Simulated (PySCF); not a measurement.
# Distorted geometries of [Ra(N2)]2+

[Ra(N2)]2+ (singlet). PySCF 2.14.0, RKS r2SCAN, Ra CRENBL with ECP78, N def2-SVP; non-relativistic Hamiltonian with scalar-relativistic core potentials where named; density fitting; no spin-orbit coupling. Relaxed geometry:

```xyz
3

Ra    0.0000    0.0000   -0.4999
N     0.0000    0.0000    2.5011
N     0.0000    0.0000    3.6047
```

**Question.** Order these distorted geometries by energy above the relaxed one, lowest first.
A.
```xyz
3

Ra    0.0301   -0.0302   -0.4891
N    -0.0235    0.0383    2.5137
N    -0.0066   -0.0080    3.5813
```
B.
```xyz
3

Ra    0.0053   -0.0376   -0.5342
N    -0.0144    0.0521    2.5087
N     0.0091   -0.0145    3.6314
```
C.
```xyz
3

Ra   -0.2212    0.0331   -0.5153
N     0.0826    0.1105    2.4579
N     0.1386   -0.1436    3.6633
```

**Answer.** B (0.04 eV), A (0.10 eV), C (0.98 eV).

**Question.** Which forces (eV/Å) act in the one that lies 0.98 eV up?

**Answer.** 
```
Ra    0.01   0.04   0.02
N     0.55  -2.77  12.49
N    -0.56   2.73 -12.50
```
Forces carry noise of the integration grid, about 0.01 to 0.03 eV/Å.

No frequency check is given that shows the relaxed geometry to be a minimum.

Cost: 4 timed runs behind this (inputs of 3 atoms) took 2.5 to 16 s of wall time each, on 2 threads of AMD EPYC 7571. The hosts were shared with other jobs, which can slow a run.
